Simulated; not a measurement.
Results of a calculation; reference values are marked as such.
Q: Ionisation of Am, [Rn] 5f7 7s2, to Am+, [Rn] 5f7 7s1, under several functionals. Dirac Kohn-Sham, spin-unpolarised, spherical densities, point nucleus; open shells fill j = l - 1/2 first; a radial shooting solver on a logarithmic mesh with Libxc functionals. The NIST Atomic Spectra Database gives 5.974 eV (measured). Rank these functionals by the error of their Delta-SCF ionisation energy: PBEsol; BP86; exchange-only PBE; exchange-only B88; Wu-Cohen GGA; LDA (Slater exchange, Perdew-Zunger correlation); SOGGA; exchange-only LDA.

A: From best to worst: exchange-only PBE 5.827 eV (-0.147); exchange-only B88 5.801 eV (-0.173); exchange-only LDA 5.752 eV (-0.222); SOGGA 6.295 eV (+0.322); Wu-Cohen GGA 6.395 eV (+0.422); PBEsol 6.413 eV (+0.439); BP86 6.573 eV (+0.599); LDA (Slater exchange, Perdew-Zunger correlation) 6.636 eV (+0.662). Spin polarisation and multiplet splitting are left out, so open shells lie too high by an amount that depends on their filling.

Beside tabulated values, note that spin-unpolarised runs miss the spin-polarisation part of the exchange energy of open shells.

Time and hardware: 16 timed runs behind this took 0.21 to 0.24 s of wall time each (median 0.23 s), on one thread (processor not recorded).
